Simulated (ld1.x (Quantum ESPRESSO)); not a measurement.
## Which change was made? (Np, RRKJ)

- Element: neptunium (Np)
- Generator: ld1.x (Quantum ESPRESSO) 7.5
- Type: norm-conserving RRKJ (Kleinman–Bylander form)
- Functional: LDA (PZ)
- Relativity: scalar-relativistic
- Frozen core: [Xe] 4f14 5d10
- Valence charge: 15
- Reference configuration: 5f4 6s2 6p6 6d1 7s2 7p0
- Partial waves: 6s (bound): rc 2.30 bohr; 6p (bound): rc 2.10 bohr; 6d (bound): rc 3.30 bohr; 5f (bound): rc 1.50 bohr
- Local potential: all-electron potential smoothed inside 2.35 bohr (lloc = -2)
- Core correction: none

Occupied shells without a wave of their own: 7s. They enter only through the test configuration that unscreens the potential.

Cutoffs, loose and tight: the cutoffs (Ry, on a coarse ladder) from which the occupation-weighted sum of valence levels, in a spherical-Bessel basis at the reference potential, stays within 10 and 1 mRy of its value at 400 Ry. They do not see the model core or the augmentation charge, which bear on the density cutoff. Test errors are all-electron minus pseudo excitation energies from the reference, over the configurations 5f4 6s2 6p6 6d1 7s1 7p0; 5f4 6s2 6p6 6d1 7s0 7p0; 5f4 6s2 6p6 6d0 7s0 7p0; 5f4 6s2 6p6 6d1 7s0 7p2; 5f4 6s2 6p6 6d0 7s2 7p0; 5f4 6s2 6p6 6d2 7s1 7p0; 5f5 6s2 6p6 6d0 7s2 7p0 (two spin-polarised tests are not counted in the largest error); variants that change the core or the reference have their own tests.

The base gives: outcome: generated, misses its reference levels by 2.94 eV; bound ghosts: not determined; largest test error (meV): no test is counted, since the test run did not reproduce the reference configuration.

Task: After one change the result is: outcome: generated, misses its reference levels by 3.76 eV; bound ghosts: not determined; largest test error (meV): no test is counted, since the test run did not reproduce the reference configuration. Which change was it?
A. local potential all-electron potential smoothed inside 1.72 bohr (lloc = -2)
B. fully relativistic
C. local potential the s channel
D. functional PBE

Result: D. The others give: local potential all-electron potential smoothed inside 1.72 bohr (lloc = -2) → outcome: generated, misses its reference levels by 0.79 eV; cutoff, loose: 80 Ry; cutoff, tight: 100 Ry; bound ghosts: none; largest test error (meV): -3695 | fully relativistic → outcome: failed: compute_phi: phi has nodes before r_c | local potential the s channel → outcome: generated, misses its reference levels by 1.52 eV; bound ghosts: not determined; largest test error (meV): no test is counted, since the test run did not reproduce the reference configuration.

Cost: 5 timed runs behind this (1 unconverged or failed) lasted 0.23 to 5.6 s of wall time each (median 4.3 s), on one thread (processor not recorded).
